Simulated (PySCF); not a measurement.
Ts¹¹⁵⁺ (tennessine, charge +115): Hartree-Fock from Schrödinger to Dirac-Coulomb-Breit

Occupied: 1s1/2. Hartree-Fock calculated with PySCF 2.14 in an even-tempered Gaussian basis (17 s from 49 bohr⁻², ratio 2.3; 16 p from 59 bohr⁻², ratio 2.3), Gaussian nucleus throughout. NR is non-relativistic, sf-X2C the spin-free one-electron X2C Hamiltonian, X2C adds the bare one-electron spin-orbit term, X2C-SNSO screens it by Boettger's factors, DC is four-component Dirac-Coulomb, and the Gaunt and Breit terms are added at first order (total energies over the DC spinors, levels after relaxing the spinors in that mean field). QED terms are absent. Levels marked empty are virtual spinors of this ion.

| Hamiltonian | E (hartree) |
| --- | --- |
| NR | -13612.7286 |
| sf-X2C | -17646.5247 |
| X2C | -17646.5247 |
| X2C-SNSO | -17646.5247 |
| DC | -17666.7180 |
| DC+Gaunt | -17637.6200 |
| DC+Breit | -17637.6200 |

```tsv
level (eV)	NR	sf-X2C	X2C	X2C-SNSO	DC	DC+Gaunt	DC+Breit
1s1/2	-184219.0	-238313.4	-238313.4	-238313.4	-238859.1	-238071.6	-238071.6
2s1/2 (empty)	-45296.5	-62551.7	-62551.7	-62551.7	-62644.2	-62540.5	-62554.0
2p1/2 (empty)	-45080.0	-50336.6	-62641.1	-62458.4	-62490.3	-62279.3	-62298.9
2p3/2 (empty)	-45080.0	-50336.6	-47181.1	-47204.2	-47230.9	-47161.1	-47181.3
3s1/2 (empty)	-20075.8	-25855.4	-25855.4	-25855.4	-25881.2	-25853.9	-25857.7
```

Question: How large are the two-electron picture-change error of X2C and the Breit correction in the total energy?

Answer: X2C-1e lies 20.1933 hartree above Dirac-Coulomb; Gaunt adds 29.0980 and the full Breit term 29.0980 hartree.

| interval (eV) | X2C | X2C-SNSO | DC | DC+Gaunt | DC+Breit |
| --- | --- | --- | --- | --- | --- |
| 2p3/2 − 2p1/2 | 15460 | 15250 | 15260 | 15120 | 15120 |

Weight of the small component: 1s1/2 0.232, 2s1/2 0.0608, 2p1/2 0.0615, 2p3/2 0.0464, 3s1/2 0.0252.

The whole ladder took 80 s of wall time on 1 thread of Neoverse-V1 (shared host), launched as `OMP_NUM_THREADS=1 python relrun3.py TASK.json OUT` (a driver that calls PySCF for each Hamiltonian).
